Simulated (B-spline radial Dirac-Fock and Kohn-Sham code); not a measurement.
**Widths and yields of inner-shell holes in Rf³⁺**

System: rutherfordium as Rf³⁺, configuration [Rn] 5f14 7s1 (predicted ground configuration).

The run's input, task.json:

```json
{"items": [{
  "Z": 104,
  "q": 3,
  "cfg": [[1, 0, 2], [2, 0, 2], [2, 1, 6], [3, 0, 2], [3, 1, 6], [3, 2, 10], [4, 0, 2], [4, 1, 6], [4, 2, 10], [4, 3, 14], [5, 0, 2], [5, 1, 6], [5, 2, 10], [5, 3, 14], [6, 0, 2], [6, 1, 6], [7, 0, 1]],
  "A": 267,
  "rrms": 5.9532,
  "do": ["binding", "quiet", "decay"],
  "holes": ["K", "L1", "L2", "L3", "M1", "M2", "M3", "M4", "M5", "N1", "N2", "N3", "N4", "N5", "N6", "N7"]
}]}
```

Command: `python xray_run.py task.json out`

Method: independent-particle rates on relativistic LDA orbitals of the hole state (multipoles up to L = 3, Coulomb Auger matrix elements, transition energies from Dirac-Fock). Computed with an atomic code on a B-spline grid.

Partial widths are in eV. Coster-Kronig decay leaves a hole in the same principal shell; its rates are the weakest part of the model, often 1.5 to 2.5 times too large and more for N holes. Holes without an open Auger channel, or with an unreliable SCF state, are not listed.

```tsv
hole	radiative	Auger	Coster-Kronig	total	fluorescence yield	lifetime (fs)
K (1s)	148	2.67	0	150	?	?
L1 (2s)	4.70	2.43	11.5	18.6	0.252	0.0354
L2 (2p1/2)	7.81	3.17	2.56	13.5	0.577	0.0486
L3 (2p3/2)	6.33	5.30	0	11.6	0.544	0.0566
M1 (3s)	0.256	1.96	19.2	21.5	0.0119	0.0307
M2 (3p1/2)	0.259	2.04	15.0	17.3	0.0150	0.0381
M3 (3p3/2)	0.292	3.21	9.61	13.1	0.0223	0.0502
M4 (3d3/2)	0.415	4.45	0.560	5.43	0.0764	0.121
M5 (3d5/2)	0.376	4.83	0	5.21	0.0722	0.126
N1 (4s)	0.0193	0.707	12.9	13.7	0.00141	0.0481
N2 (4p1/2)	0.0223	0.751	12.5	13.2	0.00169	0.0497
N3 (4p3/2)	0.0143	0.889	9.34	10.2	0.00140	0.0643
N4 (4d3/2)	0.0106	1.05	5.59	6.65	0.00159	0.0990
N5 (4d5/2)	0.00832	1.20	5.17	6.38	0.00130	0.103
N6 (4f5/2)	0.000363	1.11	0	1.11	0.000327	0.594
N7 (4f7/2)	0.000316	1.18	0	1.18	0.000268	0.558
```

Question: What are the fluorescence yield and the lifetime of the K (1s) hole?

Answer: The yield is the radiative width over the total, 0.982, and the lifetime is ħ/Γ = 0.00438 fs.
